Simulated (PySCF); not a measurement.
Isomers of C5H12Si, one GFN2-xTB conformer each. Single-point energies are computed at PBE0/pcSseg-1 (PySCF, gas phase, no added dispersion term), electronic only.

**Question.** Rank them by PBE0/pcSseg-1 energy, lowest first (kcal/mol).
A. `[CH3:1][C@H:2]1[CH2:3][C@H:4]([SiH3:5])[CH2:6]1` with C1–C2–C3–C4 133°, C2–C3–C4–Si5 104°, C3–C4–C6–C2 12°, C1–C2–C6–C4 -133°
B. `[CH3:1][C@H:2]1[CH2:3][CH2:4][SiH2:5][CH2:6]1` with C1–C2–C3–C4 175°, C2–C3–C4–Si5 -38°, C3–C4–Si5–C6 13°, C4–Si5–C6–C2 14°

**Answer.** B (0.0), A (26.7).

As drawn, the higher has a four-membered ring, which the lower lacks. GFN2-xTB itself gives, in the same order: 0.0, 8.9. Both levels put the same isomer lowest.

**Question.** Which frontier levels, dipoles and rotational constants go with these structures?

**Answer.** 
```json
{"SMILES": "C[C@H]1CC[SiH2]C1", "HOMO (eV, PBE0/pcSseg-1)": "-8.08", "LUMO (eV)": "1.02", "dipole (D)": "0.49", "A, B, C (MHz)": "5022, 2159, 1647"}
{"SMILES": "C[C@H]1C[C@H]([SiH3])C1", "HOMO (eV, PBE0/pcSseg-1)": "-7.91", "LUMO (eV)": "0.89", "dipole (D)": "0.74", "A, B, C (MHz)": "7251, 1511, 1430"}
```

Of two timed runs behind this (PBE0/pcSseg-1 NMR shielding; inputs of 18 atoms), the shorter took 15 s of wall time and the longer 22 s, on one thread of AMD EPYC 9R45 (where recorded). Some hosts were shared with other jobs, which can slow a run.
